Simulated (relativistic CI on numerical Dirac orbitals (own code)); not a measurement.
Electric-dipole transitions in Lr⁶⁴⁺

Method of calculation: Dirac-Coulomb-Breit CI, KLI orbitals optimised for each configuration, QED by a radiative potential, unscaled Slater integrals (own radial code, finite nucleus).

CI space (outside the closed core [Ar] 3d10): 4s²4p⁶4d³, 4s²4p⁶4d²4f, 4s²4p⁵4d⁴, 4s²4p⁵4d³4f, 4s4p⁶4d⁴, 4s4p⁶4d³4f, 4s²4p⁶4d4f5s, 4s²4p⁶4d²5s, 4s²4p⁶4d²5p, 4s²4p⁵4d³5s, 4s²4p⁶4d²5f, 4p⁶4d⁴4f, 4s²4p⁶4d5s5p, 4s4p⁶4d²4f5s, 4s²4p⁶4d²6s, 4s²4p⁶4d²6p, 4s²4p⁶4d²6f, 4s²4p⁶4d²7p, 4s²4p⁶4d4f², 4s²4p⁶4f³, 4s²4p⁵4d4f³, 4s4p⁶4d4f³, 4s²4p⁶4f²5s, 4p⁶4d⁵, 4p⁵4d⁶, 4p⁵4d⁵4f, 4s²4p⁶4d5s², 4s²4p⁶4f5s², 4s²4p⁵4d4f5s², 4s4p⁶4d4f5s². Double excitations out of closed p, d and f shells are left out; levels of such configurations are missing from the list, as are those of other unlisted configurations, and high levels can miss mixing partners. These lack a partner that the ground configuration has and come out too high: 4s²4p⁶4d²5p, 4s²4p⁵4d³5s, 4s²4p⁶4d²5f, 4s²4p⁶4d²6s, 4s²4p⁶4d²6p.

```tsv
λ vac (Å)	Lower	Upper	A (s⁻¹)	log gf	S velocity/length
26.163	4s²4p⁶4d³ ²D3/2 [1]	4s²4p⁶4d²4f ²F°5/2 [47]	8.44e+12	0.72	0.89
26.195	4s²4p⁶4d³ ⁴F5/2 [2]	4s²4p⁶4d²4f ²F°7/2 [123]	2.07e+12	0.23	0.90
26.227	4s²4p⁶4d³ ⁴F5/2 [2]	4s²4p⁶4d²4f ⁴G°5/2 [122]	5.08e+12	0.50	0.88
26.395	4s²4p⁶4d³ ²H9/2 [4]	4s²4p⁶4d²4f ²H°9/2 [126]	2.59e+12	0.43	0.85
26.421	4s²4p⁶4d³ ⁴P3/2 [3]	4s²4p⁶4d²4f ⁴G°5/2 [122]	3.11e+12	0.29	0.88
26.422	4s²4p⁶4d³ ²G7/2 [5]	4s²4p⁶4d²4f ²H°9/2 [126]	4.41e+12	0.66	0.90
26.441	4s²4p⁶4d³ ²D3/2 [1]	4s²4p⁶4d²4f ²D°3/2 [45]	7.12e+12	0.47	0.89
26.515	4s²4p⁶4d³ ²H9/2 [4]	4s²4p⁶4d²4f ²I°11/2 [125]	1.95e+12	0.39	0.95
26.592	4s²4p⁶4d³ ²G7/2 [5]	4s²4p⁶4d²4f ²F°7/2 [123]	2.64e+12	0.35	0.86
26.694	4s²4p⁶4d³ ²H9/2 [4]	4s²4p⁶4d²4f ²H°11/2 [118]	3.72e+12	0.68	0.93
26.875	4s²4p⁶4d³ ²D5/2 [7]	4s²4p⁶4d²4f ²D°5/2 [136]	5.59e+12	0.56	0.86
26.923	4s²4p⁶4d³ ⁴F7/2 [8]	4s²4p⁶4d²4f ⁴G°9/2 [186]	2.48e+12	0.43	0.90
27.131	4s²4p⁶4d³ ⁴F9/2 [9]	4s²4p⁶4d²4f ⁴G°9/2 [186]	3.26e+12	0.56	0.87
27.148	4s²4p⁶4d³ ⁴F9/2 [9]	4s²4p⁶4d²4f ²H°11/2 [184]	2.75e+12	0.56	0.93
27.510	4s²4p⁶4d³ ²H11/2 [13]	4s²4p⁶4d²4f ²H°11/2 [184]	2.83e+12	0.59	0.85
27.737	4s²4p⁶4d³ ²H9/2 [4]	4s²4p⁶4d²4f ²G°9/2 [106]	2.62e+12	0.48	0.87
29.033	4s²4p⁶4d³ ²H11/2 [13]	4s²4p⁵4d⁴ ²G°9/2 [179]	3.62e+12	0.66	0.87
29.193	4s²4p⁶4d³ ⁴F9/2 [9]	4s²4p⁵4d⁴ ⁴D°7/2 [176]	3.02e+12	0.49	0.84
29.589	4s²4p⁶4d³ ²H9/2 [4]	4s²4p⁵4d⁴ ²F°7/2 [92]	1.88e+12	0.30	0.85
29.929	4s²4p⁶4d³ ²G9/2 [18]	4s²4p⁵4d⁴ ⁴F°9/2 [226]	3.60e+12	0.68	0.85
```

Terms are leading LS components. Brackets give the number of a level in order of energy, since labels repeat. The list gives strong lines, with weight on those to low levels, among the lowest 400 of 9109 levels, so that lines to higher ones, which can be the strongest, are missing. Levels whose partners in the same complex of configurations lie outside the list can be far off, and so can their lines. Rates are taken at the computed energies, electric ones in the length gauge. A velocity-to-length ratio far from 1 marks an uncertain rate.

At this charge energies of transitions that change n are usually good to better than 1 %, and those within a shell (Δn = 0) to a few per cent.

LS names give the leading component of a level, which can be under half, so a name can repeat, a term be missing and a line seem to break the LS rules.

The run behind this took 7.5 s on one thread of AMD EPYC 9R45 (Zen 5). The host was shared with other jobs, which can slow a run.
